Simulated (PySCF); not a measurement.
Species: C4H6Br (charge +1).
SMILES: `C[CH+]/C=C/Br`

The closed-shell SCF was solved with PySCF and density fitting under several settings on one GFN2-xTB geometry (grid level 2 and gas phase unless stated).

```csv
settings,basis functions,SCF cycles,E (Eh),HOMO (eV),LUMO (eV)
PBE0/pcSseg-1,139,13,-2729.0820,-13.57,-9.04
PBE0/def2-SVPD,169,12,-2728.9647,-13.52,-8.99
"PBE0/cc-pVDZ, damping 0.2 at the start, DIIS from the seventh cycle, start guess atom",113,26,-2729.3632,-13.47,-8.92
PBE0/3-21G,70,12,-2716.1487,-13.43,-8.92
"HCTH407/pcseg-1, level shift 0.1 Eh",113,11,-2730.9447,-12.60,-9.88
```

Q: Estimate the rows for these settings: (1) PBE/STO-3G, level shift 0.2 Eh, start guess sap; (2) PBE0/pcSseg-1, IEF-PCM chloroform; (3) mPW1PW91/def2-TZVPP.

A: 
```tsv
settings	basis functions	SCF cycles	E (Eh)	HOMO (eV)	LUMO (eV)
PBE/STO-3G, level shift 0.2 Eh, start guess sap	44	21	-2699.2489	-10.75	-8.41
PBE0/pcSseg-1, IEF-PCM chloroform	139	12	-2729.1521	-10.05	-5.43
mPW1PW91/def2-TZVPP	256	12	-2730.0825	-13.50	-8.93
```

Q: Over all rows, what range does the HOMO–LUMO gap span?

A: From 2.34 eV (PBE/STO-3G, level shift 0.2 Eh, start guess sap) to 4.62 eV (PBE0/pcSseg-1, IEF-PCM chloroform). The functional of the narrowest has no exact exchange, that of the widest 25 % exact exchange.

Q: Compare two rows with the functional PBE0: PBE0/pcSseg-1 and PBE0/3-21G. Which energy is lower, and by how much?

A: PBE0/pcSseg-1 (139 functions) lies 12.9333 Eh or 8116 kcal/mol below PBE0/3-21G (70 functions).

Cycle counts include a coarse-grid stage where the run had one. One conformer (not necessarily the lowest) at the GFN2-xTB geometry, without vibrations or thermal averaging.

Shape of the structure used: `[CH3:1][CH+:2]/[CH:3]=[CH:4]/[Br:5]`: C1–C2–C3–C4 180°.

Wall time of the runs with 11 atoms in the input: TDDFT PBE0/3-21G, 4.6 s; PBE/STO-3G indirect spin-spin coupling, 6.9 s; PBE0/pcSseg-1 NMR shielding (2 runs), 11 to 15 s each; TDDFT HCTH407/pcseg-1, 15 s; PBE0/cc-pVDZ NMR shielding, 17 s; TDDFT PBE0/def2-SVPD, 18 s; mPW1PW91/def2-TZVPP NMR shielding, 36 s. They ran on one thread of Arm Neoverse V1. Each time covers all that its run computed. The hosts were shared, so the times are rough.
